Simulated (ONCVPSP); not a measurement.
Logarithmic derivatives: Tm, ONCV

ONCVPSP 4.0.1 input, shortened (lines: element, Z, core and valence counts, functional; n l f; lmax; l rc ep ncon nbas qcut; lloc lpopt rc5 dvloc0; l nproj debl; icmod fcfact rcfact), PBE, scalar-relativistic:

```
  Tm 69.00    9    3        4      upf
    1    0    2.00
    2    0    2.00
    2    1    6.00
    3    0    2.00
    3    1    6.00
    3    2   10.00
    4    0    2.00
    4    1    6.00
    4    2   10.00
    4    3   12.00
    5    0    2.00
    5    1    6.00
    3
    0    2.05    0.00    4    8    6.00
    1    2.30    0.00    3    7    5.00
    2    1.80    0.17    4    7    6.40
    3    1.10    0.00    3    8   15.30
    4    5    0.95    0.00
    0    2    1.20
    1    3    1.40
    2    2    3.40
    3    1    1.10
    3    2.25    1.05
```

In the s channel the program set the typed energies aside and used -3.082, 0.050 Ha. In the p channel the program set the typed energies aside and used -2.067, 0.050, 1.450 Ha. In the d channel the program set the typed energies aside and used 0.050, 3.450 Ha.

The phase is arctan(r·R′/R) of the radial function R(r), unwrapped; energies in Ha, scanned from -5 to 5 Ha. A pole is an energy at which the radial function vanishes at the test radius. The pseudo phase is shifted by a multiple of π to meet the all-electron one at the reference energy, and phase errors are pseudo minus all-electron; the curves can meet again beyond the range given. Levels narrower than the energy grid can be missing from the lists of poles.

| channel | radius (bohr) | reference energy (Ha) | poles, all-electron | poles, pseudo | unbroken range about the reference energy with phases within 0.05 rad | phase error 1 Ha above the reference energy (rad) |
| --- | --- | --- | --- | --- | --- | --- |
| s | 2.08 | -3.08 | -2.87, 3.05 | -2.87, 3.01 | the whole range | -0.000 |
| p | 2.33 | -2.07 | -1.86, 2.67 | -1.86, 2.66, 4.46 | below 4.2 | -0.000 |
| d | 1.83 | 0.05 | 0.97 | 0.97 | the whole range | -0.000 |
| f | 1.12 | -1.31 | -0.34 | -0.29 | below 1.2 | +0.012 |

Note: ghosts flagged at negative energy: s at -137.3 eV; GHOST(+) flagged for p at 118.1 eV. A true bound ghost makes a file unfit for plane-wave use.

Phases in the f channel:

| E (Ha) | all-electron | pseudo |
| --- | --- | --- |
| -4.96 | 1.118 | 1.128 |
| -4.48 | 1.067 | 1.080 |
| -4.00 | 0.997 | 1.012 |
| -3.52 | 0.889 | 0.909 |
| -3.04 | 0.706 | 0.734 |
| -2.56 | 0.355 | 0.390 |
| -2.08 | -0.291 | -0.266 |
| -1.60 | -0.939 | -0.937 |
| -1.12 | -1.297 | -1.296 |
| -0.64 | -1.490 | -1.484 |
| -0.16 | -1.613 | -1.599 |
| 0.32 | -1.706 | -1.682 |
| 0.80 | -1.786 | -1.749 |
| 1.28 | -1.864 | -1.809 |
| 1.76 | -1.948 | -1.869 |
| 2.24 | -2.047 | -1.931 |
| 2.72 | -2.175 | -2.000 |
| 3.20 | -2.348 | -2.082 |
| 3.68 | -2.594 | -2.182 |
| 4.16 | -2.929 | -2.309 |
| 4.64 | -3.318 | -2.476 |

Cost: the ONCVPSP run behind this took 5.7 s (wall time) on one thread (processor not recorded).
